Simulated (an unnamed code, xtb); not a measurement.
Relative energy of two structures of C2H8BGaO

Structure a is `B[CH2][Ga]([CH3])[OH]`, a singlet and structure b is a singlet given by its coordinates. Both are isolated molecules in the gas phase, relaxed with B3LYP-D3(BJ)/def2-SVP; the shapes shown needn't be the lowest conformers.

a (Å):

```xyz
13

C     0.4893   -0.2712   -1.3301
C     0.5043    0.5280    2.1406
B    -0.1101    0.7775   -2.2508
Ga   -0.3985    0.2516    0.4186
O    -2.1860    0.4289    0.4408
H    -1.1895    0.5990   -2.7713
H     0.4284    1.8501   -2.4114
H     0.1354   -1.3089   -1.4499
H     1.5642   -0.2257   -1.1045
H     1.0843    1.4644    2.1065
H     1.2036   -0.2933    2.3600
H    -0.2397    0.6006    2.9469
H    -2.6195    0.3471   -0.4181
```

b (Å):

```csv
atom,x (Å),y (Å),z (Å)
C,0.8071,0.1698,-0.9757
C,-2.2626,0.9427,0.1324
B,2.0052,0.7013,-0.2886
Ga,-0.4446,0.4140,0.6804
O,0.2690,-1.1592,-0.7305
H,2.3541,1.8341,-0.5184
H,2.6013,0.0274,0.5231
H,0.2960,0.6015,-1.8405
H,0.9702,-1.6926,-0.3245
H,0.0869,-0.0554,2.0717
H,-3.0157,0.6338,0.8724
H,-2.3167,2.0368,0.0141
H,-2.5031,0.4827,-0.8383
```

Close contacts (Å): C1–B3 1.48, C1–Ga4 2.09, C1–O5 1.45, C2–Ga4 1.97, B3–Ga4 2.65, Ga4–O5 2.23, C1–H8 1.09, C2–H11 1.10, C2–H12 1.10, C2–H13 1.10, B3–H6 1.21, B3–H7 1.21, Ga4–H10 1.56, O5–H9 0.97.

Problem. Estimate which is lower in electronic energy at CCSD(T)/def2-SVP + ΔMP2/def2-TZVPP, and by roughly how much.

Solution. The CCSD(T)/def2-SVP + ΔMP2/def2-TZVPP calculation puts structure a lower, by 1.631 eV.

Level by level:

```tsv
level	geometry	E(b) − E(a) (eV)	departure from the last row (eV)	job, with rough time for the two
B3LYP-D3(BJ)/def2-SVP	B3LYP-D3(BJ)/def2-SVP	+1.451	−0.179	optimisation, 2.5 min
HF/def2-SVP	B3LYP-D3(BJ)/def2-SVP	+1.785	+0.154	part of the CCSD(T) run
MP2/def2-SVP	B3LYP-D3(BJ)/def2-SVP	+1.657	+0.026	part of the CCSD(T) run
CCSD(T)/def2-SVP	B3LYP-D3(BJ)/def2-SVP	+1.555	−0.076	single point
CCSD(T)/def2-SVP + ΔMP2/def2-TZVPP	B3LYP-D3(BJ)/def2-SVP	+1.631		single point, 49 s
```

None of the levels shown reverses the order. The largest departure from CCSD(T)/def2-SVP + ΔMP2/def2-TZVPP is that of B3LYP-D3(BJ)/def2-SVP, 0.179 eV. Levels run at GFN2-xTB geometries aren't shown. The last row adds to CCSD(T) the change of the MP2 difference between the two basis sets, here +0.076 eV.

With thermal terms from frequencies at re-optimised GFN2-xTB minima (ideal gas, soft modes damped towards free rotors, one conformer each, 298.15 K, 1 atm): on the last row, ΔE + ΔZPE = +1.566, ΔH = +1.544, ΔG = +1.603 eV.

The correlated steps freeze 13 core orbitals; the filled d shell of Ga is correlated, in a basis made for valence electrons. Programs: unnamed code, xtb 6.7.1; the last row on 2 threads of Intel(R) Xeon(R) Platinum 8488C (Sapphire Rapids) on a shared host.

Wall times with 13 atoms in the input: unnamed code (10 runs), 0.28 to 87 s each. They ran on 2 threads of Intel Xeon Platinum 8488C (Sapphire Rapids). The machines were shared, so the times are rough. The unnamed code was a development build.
